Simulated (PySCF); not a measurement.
## TDDFT excited states: C2HBrF4

2-bromo-1,1,1,2-tetrafluoroethane, C2HBrF4.
SMILES: `F[C@H](Br)C(F)(F)F`

The calculation used TDDFT B3LYP/def2-SVPD, vertical, gas phase, core orbitals frozen in the response in PySCF 2.14.0, density-fitted response routines. Geometry: PBE0-D3(BJ)/def2-SVP; no solvent, vibrations or thermal averaging. Relativistic effects, spin–orbit coupling among them, are left out although an element past zinc is present. Torsions of this conformer, `[F:1][C@H:2]([Br:3])[C:4]([F:5])([F:6])[F:7]`: F1–C2–C4–F5 61°.

```json
{"state": "S1", "E (eV)": "6.10", "E (hartree)": "0.2240", "f": "0.0008", "|μ| (D)": "0.19", "main configurations (H = HOMO, L = LUMO)": "H→L (99%)"}
{"state": "S2", "E (eV)": "6.31", "E (hartree)": "0.2318", "f": "0.0007", "|μ| (D)": "0.17", "main configurations (H = HOMO, L = LUMO)": "H-1→L (99%)"}
{"state": "S3", "E (eV)": "7.84", "E (hartree)": "0.2882", "f": "0.038", "|μ| (D)": "1.14", "main configurations (H = HOMO, L = LUMO)": "H→L+1 (98%)"}
{"state": "S4", "E (eV)": "8.04", "E (hartree)": "0.2954", "f": "0.049", "|μ| (D)": "1.27", "main configurations (H = HOMO, L = LUMO)": "H-1→L+1 (97%)"}
{"state": "S5", "E (eV)": "8.38", "E (hartree)": "0.3081", "f": "0.018", "|μ| (D)": "0.75", "main configurations (H = HOMO, L = LUMO)": "H→L+2 (95%)"}
{"state": "S6", "E (eV)": "8.53", "E (hartree)": "0.3133", "f": "0.032", "|μ| (D)": "1.00", "main configurations (H = HOMO, L = LUMO)": "H-1→L+2 (42%), H-2→L (40%), H-3→L (13%)"}
{"state": "S7", "E (eV)": "8.59", "E (hartree)": "0.3158", "f": "0.0037", "|μ| (D)": "0.34", "main configurations (H = HOMO, L = LUMO)": "H-3→L (75%), H-1→L+2 (22%)"}
{"state": "S8", "E (eV)": "8.75", "E (hartree)": "0.3216", "f": "0.050", "|μ| (D)": "1.22", "main configurations (H = HOMO, L = LUMO)": "H→L+3 (85%), H→L+4 (12%)"}
{"state": "S9", "E (eV)": "8.93", "E (hartree)": "0.3283", "f": "0.040", "|μ| (D)": "1.09", "main configurations (H = HOMO, L = LUMO)": "H-1→L+3 (86%), H-1→L+4 (10%)"}
{"state": "S10", "E (eV)": "9.01", "E (hartree)": "0.3311", "f": "0.071", "|μ| (D)": "1.44", "main configurations (H = HOMO, L = LUMO)": "H→L+4 (72%), H→L+3 (9%)"}
```

Triplets (Tamm–Dancoff): T1 5.42 eV, H→L (98%); T2 5.58 eV, H-1→L (98%); T3 7.35 eV, H-2→L (88%); T4 7.67 eV, H→L+1 (96%).

The lowest singlet lies at 6.10 eV (203 nm, ultraviolet) and is very weak; its leading configuration is HOMO→LUMO (99%). The strongest level in the table is S10 at 9.01 eV (138 nm, f = 0.071). It is the last of those listed, so stronger ones may follow. Löwdin shares by element: HOMO bromine 82%, carbon 10% or more; LUMO bromine 59%, carbon 28% or more, fluorine 4% or more. Orbital energies (eV): HOMO-3 -11.16, HOMO-2 -10.82, HOMO-1 -8.85, HOMO -8.66, LUMO -1.29, LUMO+1 0.14, LUMO+2 0.78. The oscillator strengths of these states sum to 0.303; summed over the whole spectrum of an exact calculation they would give the number of electrons, 84 (Thomas–Reiche–Kuhn). Of the 10 states listed, 7 reach f = 0.01 and none stays under 0.0005. All these states lie below the vertical ionisation energy of 11.46 eV (ΔSCF). Singlets were solved by full linear response, triplets in the Tamm–Dancoff approximation.

Time: 2.4 min wall. Hardware: an Arm Neoverse N1 with one thread, shared host.
